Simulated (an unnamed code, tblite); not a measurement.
Removing and adding an electron: `C[SiH2][SiH2][SiH2][SiH2][SiH2][SiH2][SiH2][SiH2]C`. The state is a singlet with charge 0. Geometry: PBE-D4/def2-SVP. The unnamed code, gas phase; energy differences of separate SCF runs; the oxidised species was run as a doublet alone; the reduced species was run as a doublet alone.

The xTB rows come from tblite. HOMO above LUMO, or a gap near zero within one spin, warns that the state may not be the lowest or that an electron is smeared out.

```json
{"level": "GFN1-xTB", "−HOMO (eV)": "10.77", "vertical IE (eV)": "12.23", "−LUMO (eV)": "7.75", "vertical EA (eV)": "6.04", "HOMO–LUMO gap (eV)": "3.02", "IE − EA (eV)": "6.18", "remarks": "–"}
{"level": "PBE-D4/def2-SVP", "−HOMO (eV)": "6.46", "vertical IE (eV)": "8.32", "−LUMO (eV)": "1.30", "vertical EA (eV)": "-0.31", "HOMO–LUMO gap (eV)": "5.17", "IE − EA (eV)": "8.63", "remarks": "HOMO above zero (-1 doublet), gap within one spin near zero (+1 doublet), gap within one spin near zero (-1 doublet)"}
```

(1) Estimate the rows for GFN2-xTB, PBE0-D4/def2-SVP.

## Answers

(1) 
| level | −HOMO (eV) | vertical IE (eV) | −LUMO (eV) | vertical EA (eV) | HOMO–LUMO gap (eV) | IE − EA (eV) | remarks |
| --- | --- | --- | --- | --- | --- | --- | --- |
| GFN2-xTB | 9.02 | 10.74 | 5.73 | 3.95 | 3.29 | 6.78 | – |
| PBE0-D4/def2-SVP | 7.49 | 8.80 | 0.57 | -0.54 | 6.92 | 9.34 | HOMO above zero (-1 doublet) |

   A HOMO above zero means that the electron is unbound at that level or that self-interaction error raises the level; the energy of removing that electron tells which. Raw xTB energy differences between charge states are shifted by several eV; the methods need an empirical correction for them. Sets without diffuse functions give affinities that are too small. A negative affinity means that the extra electron isn't bound; its size then hangs on the basis.

Wall time of the runs with 32 atoms in the input: PBE-D4/def2-SVP single point in the unnamed code (3 runs), 9 to 44 s each on 6 threads; PBE0-D4/def2-SVP single point in the unnamed code (3 runs), 17 to 68 s each on 6 threads. They ran on Intel Xeon at 2.5 GHz. The times give a sense of scale, and aren't a controlled comparison. The hosts were shared with other jobs. The unnamed code was a development build.
